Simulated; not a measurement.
Reactions of CH₆BNOSi, SMILES `N=C([SiH3])BO`.

Isolated molecules relaxed with PBE0-D4/def2-TZVP; ΔE leaves out vibrations. CCSD(T)/CBS adds triple-zeta CCSD(T) − MP2 to the extrapolated MP2 energy (def2 sets, frozen cores). This one scheme is used for every species, atoms too. No spin–orbit coupling; open shells (•) take unrestricted orbitals. Spin–orbit coupling would lower the free atoms: a little for B, C, O, Si. def2 core potentials past Kr. For Sn outer-core shells are correlated without core-valence functions, so the limit isn't a true one: a few kJ/mol of doubt a bond, and 10 to 20 or more in all where bonds break to atoms. One conformer a species, not always the lowest.

Task: Order these by ΔE at CCSD(T)/CBS, lowest first. (Best estimate.)
A. `N=C([SiH3])BO` + `C[S][Sn][OH]` → `C[S][Sn][O][SiH3]` + `N=CBO`
B. `N=C([SiH3])BO` + `C[SiH2]NCF` → `FCN[SiH2][SiH3]` + `CC(=N)BO`
C. `N=C([SiH3])BO` → `CB1O[SiH]1N`
D. `N=C([SiH3])BO` → B• + C• + 6 H• + N• + O• + Si•
E. `N=C([SiH3])BO` → `B[Si]1(O)CN1`
F. `N=C([SiH3])BO` → `B[SiH2]C(=N)O`
G. `N=C([SiH3])BO` + `FC([SiH3])S` → `OBC(F)S` + `N=C([SiH3])[SiH3]`
H. `N=C([SiH3])BO` + HCl → `OBCl` + `N=C[SiH3]`

Result: C (-171.3 kJ/mol), A (-131.2 kJ/mol), H (-85.1 kJ/mol), G (-4.3 kJ/mol), B (+16.7 kJ/mol), E (+80.3 kJ/mol), F (+193.6 kJ/mol), D (+4057.0 kJ/mol).

Largest T1 diagnostic: 0.016, for `C[S][Sn][OH]`.

Wall-clock times of runs on species here (2 to 13 atoms): PBE0-D4/def2-TZVP relaxation (16 runs), 0.65 to 89 s each on 2 to 4 threads, plus one NVIDIA H100 GPU for one of the runs; PBE0-D4/def2-TZVP vibrational analysis (10 runs), 1.5 s to 3.5 min each on 2 to 4 threads. They ran on various AMD EPYC, Arm Neoverse and Intel Xeon processors (where recorded). Some hosts and some GPUs were shared, and the program was a development build.
